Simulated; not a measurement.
Program: an electronic-structure code.

The input (input.yaml):

```yaml
crystal:
  periodic: [false, false, false]
  atoms:
    - { symbol: "N", position_ang: [-2.101101, -1.03815, 1.805486] }
    - { symbol: C, position_ang: [-1.337744, -0.466968, 1.182891] }
    - { symbol: Si, position_ang: [-0.449922, 0.605262, -0.096509] }
    - { symbol: C, position_ang: [0.836178, -0.334347, -1.129798] }
    - { symbol: F, position_ang: [2.047011, 0.362036, -0.661527] }
    - { symbol: H, position_ang: [-1.648279, 1.081553, -0.86208] }
    - { symbol: H, position_ang: [0.071337, 1.59534, 0.854299] }
    - { symbol: H, position_ang: [0.87966, -0.356751, -2.227956] }
    - { symbol: H, position_ang: [1.041471, -1.38694, -0.835568] }
basis:
  gaussian: { orbitals: "6-31G" }
hamiltonian:
  xc: pbe0
  dispersion: d4
md:
  timestep: 0.25
  n_steps: 25
  ensemble: nve
  temperature: 700.0
  initial_velocities: maxwell_boltzmann
  seed: 481437
  friction: 0.01
```

Command:

```bash
$ dft run input.yaml --threads 1 --pin off --max-ram 2048MiB --backend cpu --events-out ev --progress --plain --runs-dir out
```

Does this input run?

The input was rejected before any iteration.

```
Error: invalid value for `md.friction`: only applies to ensemble: nvt_langevin or npt_langevin — drop it or switch ensemble
```

The PBE0-D4/6-31G dynamics run behind this (9 atoms in its input) lasted 0.03 s of wall time on one thread of Arm Neoverse V1. The host was shared with other jobs. The program was a development build.
